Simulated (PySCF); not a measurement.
## [Yb(C6H6)]3+ at several levels of theory

Computed with PySCF 2.14.0 (density fitting, no spin-orbit coupling) at the geometry relaxed with PBE0:

```xyz
13
[Yb(C6H6)]3+ (singlet in the valence; each metal's 4f electrons, 13 of them, lie in its core potential, out of spins and levels)
Yb    0.0000    0.0000   -0.7648
C     1.4181    0.0000    1.4593
C     0.7091    1.2281    1.4593
C    -0.7091    1.2281    1.4593
C    -1.4181    0.0000    1.4593
C    -0.7091   -1.2281    1.4593
C     0.7091   -1.2281    1.4593
H     2.5195    0.0000    1.4872
H     1.2597    2.1819    1.4872
H    -1.2597    2.1819    1.4872
H    -2.5195    0.0000    1.4872
H    -1.2597   -2.1819    1.4872
H     1.2597   -2.1819    1.4872
```

```csv
level,basis,state,HOMO (eV),gap (eV),charge on Yb1 (e),population of f-type functions on Yb1 (polarisation alone where 4f lies in the core),dipole about the centre of mass (D),largest force component (eV/Å)
PBE0,"Yb lcecp-1-SVP with ECP59, C def2-SVP, H def2-SVP",singlet,-23.53,5.40,1.81,0.02,1.80,0.00
M06-L,the same,singlet,-22.62,3.92,1.86,0.01,1.58,0.23
CAM-B3LYP,the same,singlet,-24.62,7.58,1.77,0.02,1.60,0.11
wB97X,the same,singlet,-25.57,9.72,1.83,0.02,1.27,0.32
PBE0,"Yb lcecp-1-TZVP with ECP59, C def2-TZVP, H def2-TZVP",singlet,-23.33,5.38,1.90,0.02,2.05,0.34
```

In the lcecp rows the 4f levels are missing from HOMO and gap, and the state counts the valence alone.

Charges are Mulliken's, which hang on the basis. The relaxation used the grid (50, 194), these runs (75, 302) or, all-electron (x2c bases, spin-free X2C Hamiltonian), (99, 590).

Task: What does HF with Yb lcecp-1-SVP with ECP59, C def2-SVP, H def2-SVP give here?

Result: state singlet, HOMO (eV) -25.18, gap (eV) 10.61, charge on Yb1 (e) 1.98, population of f-type functions on Yb1 (polarisation alone where 4f lies in the core) 0.02, dipole about the centre of mass (D) 0.90, largest force component (eV/Å) 1.18. Time: 6.6 s on 4 threads of AMD EPYC 7571, on a shared host, from an already converged density.

In the first row's basis the gap widens with exact exchange: 3.9 eV for M06-L (none); 5.4 eV for PBE0 (a fixed share); 7.6 to 10.6 eV for CAM-B3LYP, wB97X, Hartree–Fock (rising or full at long range).

An lcecp potential fixes the number of 4f electrons, so in runs with it no electron can move into or out of that shell.
